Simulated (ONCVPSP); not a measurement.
# Pseudopotential generation for At: ONCV, LDA (Perdew-Wang 92), scalar-relativistic.

Input for ONCVPSP 4.0.1:

```
# ATOM AND REFERENCE CONFIGURATION
# atsym  z   nc   nv     iexc    psfile
  At 85.00   10    5  -001012      upf
#
#   n    l    f
    1    0    2.00
    2    0    2.00
    2    1    6.00
    3    0    2.00
    3    1    6.00
    3    2   10.00
    4    0    2.00
    4    1    6.00
    4    2   10.00
    4    3   14.00
    5    0    2.00
    5    1    6.00
    5    2   10.00
    6    0    2.00
    6    1    5.00
#
# PSEUDOPOTENTIAL AND OPTIMIZATION
# lmax
    2
#
#   l,   rc,      ep,       ncon, nbas, qcut
    0    1.50    0.00    3    6   10.40
    1    1.60    0.00    4    7   10.00
    2    1.05    0.00    4    8    8.60
#
# LOCAL POTENTIAL
# lloc, lpopt,  rc(5),   dvloc0
    4    5    0.65    0.00
#
# VANDERBILT-KLEINMAN-BYLANDER PROJECTORs
# l, nproj, debl
    0    2    0.40
    1    2    3.00
    2    2    0.60
#
# MODEL CORE CHARGE
# icmod, fcfact, rcfact
    3    5.00    1.10
#
# LOG DERIVATIVE ANALYSIS
# epsh1, epsh2, depsh
   -8.00    5.00    0.04
#
# OUTPUT GRID
# rlmax, drl
    6.00    0.01
#
# TEST CONFIGURATIONS
# ncnf
    4
# nvcnf
#   n    l    f
    5
    5    0    2.00
    5    1    6.00
    5    2   10.00
    6    0    2.00
    6    1    4.00
#
    5
    5    0    2.00
    5    1    6.00
    5    2   10.00
    6    0    2.00
    6    1    3.00
#
    5
    5    0    2.00
    5    1    6.00
    5    2   10.00
    6    0    2.00
    6    1    2.00
#
    5
    5    0    2.00
    5    1    5.00
    5    2   10.00
    6    0    2.00
    6    1    5.00
#
```

Command:

```bash
oncvpsp.x < At.dat > At.out
```

Output (shortened: citation, most of the input echo, consistency checks and plot data are left out):

```
ONCVPSP  (Optimized Norm-Conservinng Vanderbilt PSeudopotential)
scalar-relativistic version 4.0.1

#   n    l    f        energy (Ha)
    1    0    2.00    -3.5231924E+03
    2    0    2.00    -6.3876268E+02
    2    1    6.00    -5.4329903E+02
    3    0    2.00    -1.5583733E+02
    3    1    6.00    -1.2876719E+02
    3    2   10.00    -1.0242588E+02
    4    0    2.00    -3.6673992E+01
    4    1    6.00    -2.7809846E+01
    4    2   10.00    -1.7952549E+01
    4    3   14.00    -7.1604828E+00
    5    0    2.00    -6.8622469E+00
    5    1    6.00    -4.2962436E+00
    5    2   10.00    -1.4603595E+00
    6    0    2.00    -7.2257449E-01
    6    1    5.00    -2.5167989E-01

Reference configufation results
  iterations    24
  all-electron total energy (Ha)   -2.28559564D+04

Begin loop to  construct optimized pseudo wave functions
and semi-local pseudopoentials for all angular momenta

Calculating optimized projector #   1

 for l=   0

    Fraction of norm inside rc  0.990837
    Optimizing pswf for qcut=  10.41 a_B^-1,  ecut=  54.21 Ha
    Residual kinetic energy error=  2.32D-07 Ha

    Energy error per electron        Cutoff
         Ha          eV             Ha
         0.01000     0.27211       22.50
         0.00100     0.02721       29.77
         0.00010     0.00272       35.17
         0.00001     0.00027       39.24

Calculating optimized projector #   2

 for l=   0

    Fraction of norm inside rc  0.239369
    Optimizing pswf for qcut=  10.41 a_B^-1,  ecut=  54.21 Ha
    Residual kinetic energy error=  4.19D-08 Ha

    Energy error per electron        Cutoff
         Ha          eV             Ha
         0.01000     0.27211       24.72
         0.00100     0.02721       33.31
         0.00010     0.00272       39.94
         0.00001     0.00027       45.17

Calculating optimized projector #   1

 for l=   1

    Fraction of norm inside rc  0.978969
    Optimizing pswf for qcut=   9.99 a_B^-1,  ecut=  49.91 Ha
    Residual kinetic energy error=  8.64D-08 Ha

    Energy error per electron        Cutoff
         Ha          eV             Ha
         0.01000     0.27211       17.89
         0.00100     0.02721       21.96
         0.00010     0.00272       25.34
         0.00001     0.00027       28.89

Calculating optimized projector #   2

 for l=   1

    Fraction of norm inside rc  0.107222
    Optimizing pswf for qcut=   9.99 a_B^-1,  ecut=  49.91 Ha
    Residual kinetic energy error=  1.93D-07 Ha

    Energy error per electron        Cutoff
         Ha          eV             Ha
         0.01000     0.27211       14.39
         0.00100     0.02721       18.83
         0.00010     0.00272       32.74
         0.00001     0.00027       40.86

WARNING wellstate: negative energy specified for n= 6 l=  2
WARNING scattering state with energy  0.25000000
WARNING will be used for the first projector

   Wellstate for l =  2  n =  6
     eigenvalue =   0.2500
     asymptotic potential =   0.7500
     half-point radius =  5.6101

Calculating optimized projector #   1

 for l=   2

    Fraction of norm inside rc  0.473577
    Optimizing pswf for qcut=   8.59 a_B^-1,  ecut=  36.87 Ha
    Residual kinetic energy error=  6.80D-04 Ha

    Energy error per electron        Cutoff
         Ha          eV             Ha
         0.01000     0.27211       23.43
         0.00100     0.02721       30.01
         0.00010     0.00272      165.45
         0.00001     0.00027      210.83

Calculating optimized projector #   2

 for l=   2

    Fraction of norm inside rc  0.030685
    Optimizing pswf for qcut=   8.59 a_B^-1,  ecut=  36.87 Ha
    Residual kinetic energy error=  7.79D-05 Ha

    Energy error per electron        Cutoff
         Ha          eV             Ha
         0.01000     0.27211       17.94
         0.00100     0.02721       24.34
         0.00010     0.00272       31.38
         0.00001     0.00027      247.22

Construct Vanderbilt / Kleinmman-Bylander projectors

B matrix Hermiticity error, ll=   0
   1   2    2.0335E-03

  Orthonormal projector coefficients  3.9792E+01  3.8676E+00

B matrix Hermiticity error, ll=   1
   1   2    8.4061E-04

  Orthonormal projector coefficients  2.8158E+01  2.3904E+00

B matrix Hermiticity error, ll=   2
   1   2    2.2080E-04

  Orthonormal projector coefficients  2.1605E+01  4.6066E+00

Model core correction analysis
  based on d2Exc/dn_idn_j

d2excae - all-electron derivatives

   -2.912134D-02   -2.583874D-02   -1.789829D-02   -3.175964D-03
   -1.670477D-03
   -2.583877D-02   -2.539752D-02   -2.026804D-02   -4.322753D-03
   -1.941389D-03
   -1.789834D-02   -2.026806D-02   -2.037835D-02   -8.704878D-03
   -3.970746D-03
   -3.175967D-03   -4.322717D-03   -8.704716D-03   -1.946984D-02
   -1.498518D-02
   -1.670492D-03   -1.941392D-03   -3.970691D-03   -1.498506D-02
   -1.730188D-02

d2excps - pseudofunction derivatives with no core correction

   -5.181339D-02   -3.817057D-02   -2.195201D-02   -6.286048D-03
   -2.885294D-03
   -3.817160D-02   -3.398146D-02   -2.419945D-02   -5.909703D-03
   -2.752364D-03
   -2.195234D-02   -2.419956D-02   -2.348471D-02   -9.162599D-03
   -4.263539D-03
   -6.286592D-03   -5.909719D-03   -9.162441D-03   -1.990375D-02
   -1.514344D-02
   -2.885454D-03   -2.752397D-03   -4.263487D-03   -1.514333D-02
   -1.738030D-02

rms 2nd derivative error    6.310955E-03

rmatch, rhocmatch    0.6647   38.7758

Teter function model core charge with specified parameters

d2excps - pseudofunction derivatives with core correction

   -3.480066D-02   -2.980329D-02   -1.950546D-02   -4.061003D-03
   -2.086851D-03
   -2.980334D-02   -2.894089D-02   -2.244766D-02   -4.879794D-03
   -2.287915D-03
   -1.950551D-02   -2.244768D-02   -2.273480D-02   -8.899025D-03
   -4.114337D-03
   -4.061023D-03   -4.879765D-03   -8.898866D-03   -1.960284D-02
   -1.504181D-02
   -2.086875D-03   -2.287924D-03   -4.114283D-03   -1.504170D-02
   -1.733620D-02

rms 2nd derivative error    1.993809E-03

Pseudoatom total energy -265.551189

Diagnostic tests using Vanderbilt-Kleinman-Bylander pseudopotentials
  1 or more projectors used as specified by nproj input data

   l    rcore       rmatch      e in        delta e   norm test  slope test

   0   1.5085056   1.5543071  -6.8622469   0.0000138   1.0004879   1.0004376
   0   1.5085056   1.5543071  -0.7225745   0.0000063   1.0000704   1.0000162

   1   1.6014993   1.6501243  -4.2962436  -0.0000041   1.0002413   1.0002221
   1   1.6014993   1.6501243  -0.2516799   0.0000136   1.0000260   0.9999869

   2   1.0535814   1.0855704  -1.4603595   0.0000170   1.0002304   1.0002921
   2   1.0535814   1.0855704   0.2500000   0.0000543   1.0005896   1.0005896

 Testing for bound ghosts
   n   l    E NL Schr. Eq   E Basis Diag.   E Cutoff

       0                      -18.877896     57.38  WARNING - GHOST(-)
   1   0       -6.862233       -6.862023     57.38
   2   0       -0.722568       -0.715657     57.38

   2   1       -4.296248       -4.296231     87.99
       1                       -0.862070     87.99  WARNING - GHOST(-)
   3   1       -0.251666       -0.219174     87.99

   3   2       -1.460342       -1.455917    309.67

 Testing for highly-localized positive-energy ghosts
       l    <radius>/rc     E Basis Diag.   E Cutoff

Test configuration 0

   n   l     f        eae           eps        diff
   1   0  2.0000-3523.19236758
   2   0  2.0000 -638.76268126
   2   1  6.0000 -543.29902677
   3   0  2.0000 -155.83733481
   3   1  6.0000 -128.76718731
   3   2 10.0000 -102.42588163
   4   0  2.0000  -36.67399155
   4   1  6.0000  -27.80984646
   4   2 10.0000  -17.95254928
   4   3 14.0000   -7.16048283
   5   0  2.0000   -6.86224686   -6.86223305    1.38D-05
   5   1  6.0000   -4.29624360   -4.29624772   -4.12D-06
   5   2 10.0000   -1.46035945   -1.46034250    1.70D-05
   6   0  2.0000   -0.72257449   -0.72256821    6.27D-06
   6   1  5.0000   -0.25167989   -0.25166625    1.36D-05

    Total energies and differences
      AE_ref= -2.28559564D+04  AE_tst= -2.28559564D+04  dif=  0.00D+00
      PS_ref= -2.65551189D+02  PS_tst= -2.65551189D+02  dif= -3.41D-13
      PSP excitation error=  3.41D-13

Test configuration 1

   n   l     f        eae           eps        diff
   1   0  2.0000-3523.52722518
   2   0  2.0000 -639.09645326
   2   1  6.0000 -543.63289233
   3   0  2.0000 -156.17070519
   3   1  6.0000 -129.10056443
   3   2 10.0000 -102.75923547
   4   0  2.0000  -37.00705123
   4   1  6.0000  -28.14286656
   4   2 10.0000  -18.28551640
   4   3 14.0000   -7.49339592
   5   0  2.0000   -7.19420005   -7.19475054   -5.50D-04
   5   1  6.0000   -4.62783895   -4.62813813   -2.99D-04
   5   2 10.0000   -1.79031047   -1.79031542   -4.95D-06
   6   0  2.0000   -1.03573749   -1.03576725   -2.98D-05
   6   1  4.0000   -0.53996555   -0.53995737    8.18D-06

    Total energies and differences
      AE_ref= -2.28559564D+04  AE_tst= -2.28555637D+04  dif=  3.93D-01
      PS_ref= -2.65551189D+02  PS_tst= -2.65158275D+02  dif=  3.93D-01
      PSP excitation error= -1.82D-04

Test configuration 2

   n   l     f        eae           eps        diff
   1   0  2.0000-3523.90722443
   2   0  2.0000 -639.47449482
   2   1  6.0000 -544.01109616
   3   0  2.0000 -156.54796503
   3   1  6.0000 -129.47783384
   3   2 10.0000 -103.13647481
   4   0  2.0000  -37.38367397
   4   1  6.0000  -28.51940628
   4   2 10.0000  -18.66195209
   4   3 14.0000   -7.86972391
   5   0  2.0000   -7.56857081   -7.57003165   -1.46D-03
   5   1  6.0000   -5.00145790   -5.00222440   -7.67D-04
   5   2 10.0000   -2.16094089   -2.16095760   -1.67D-05
   6   0  2.0000   -1.38175846   -1.38185726   -9.88D-05
   6   1  3.0000   -0.85844494   -0.85845601   -1.11D-05

    Total energies and differences
      AE_ref= -2.28559564D+04  AE_tst= -2.28548670D+04  dif=  1.09D+00
      PS_ref= -2.65551189D+02  PS_tst= -2.64461261D+02  dif=  1.09D+00
      PSP excitation error= -5.34D-04

Test configuration 3

   n   l     f        eae           eps        diff
   1   0  2.0000-3524.32505694
   2   0  2.0000 -639.88941503
   2   1  6.0000 -544.42625329
   3   0  2.0000 -156.96166625
   3   1  6.0000 -129.89154708
   3   2 10.0000 -103.55015443
   4   0  2.0000  -37.79635606
   4   1  6.0000  -28.93195453
   4   2 10.0000  -19.07433810
   4   3 14.0000   -8.28194071
   5   0  2.0000   -7.97767597   -7.98037458   -2.70D-03
   5   1  6.0000   -5.40934687   -5.41074143   -1.39D-03
   5   2 10.0000   -2.56436766   -2.56437466   -6.99D-06
   6   0  2.0000   -1.75318362   -1.75338735   -2.04D-04
   6   1  2.0000   -1.20046305   -1.20050719   -4.41D-05

    Total energies and differences
      AE_ref= -2.28559564D+04  AE_tst= -2.28538399D+04  dif=  2.12D+00
      PS_ref= -2.65551189D+02  PS_tst= -2.63433532D+02  dif=  2.12D+00
      PSP excitation error= -1.09D-03

Test configuration 4

   n   l     f        eae           eps        diff
   1   0  2.0000-3523.92849900
   2   0  2.0000 -639.47016303
   2   1  6.0000 -544.00869721
   3   0  2.0000 -156.53254538
   3   1  6.0000 -129.46250588
   3   2 10.0000 -103.12093279
   4   0  2.0000  -37.35962913
   4   1  6.0000  -28.49403881
   4   2 10.0000  -18.63482884
   4   3 14.0000   -7.83995155
   5   0  2.0000   -7.48652209   -7.50784729   -2.13D-02
   5   1  5.0000   -4.89458538   -4.90716528   -1.26D-02
   5   2 10.0000   -2.00589901   -2.00672210   -8.23D-04
   6   0  2.0000   -1.12095636   -1.12204028   -1.08D-03
   6   1  5.0000   -0.58857170   -0.58889428   -3.23D-04

    Total energies and differences
      AE_ref= -2.28559564D+04  AE_tst= -2.28513718D+04  dif=  4.58D+00
      PS_ref= -2.65551189D+02  PS_tst= -2.60954948D+02  dif=  4.60D+00
      PSP excitation error= -1.16D-02
```

Note: ghosts flagged at negative energy: s at -513.7 eV, p at -23.5 eV; no localised positive-energy state flagged. A true bound ghost makes a file unfit for plane-wave use.

The run took about 3.5 s on one core of a shared server CPU.
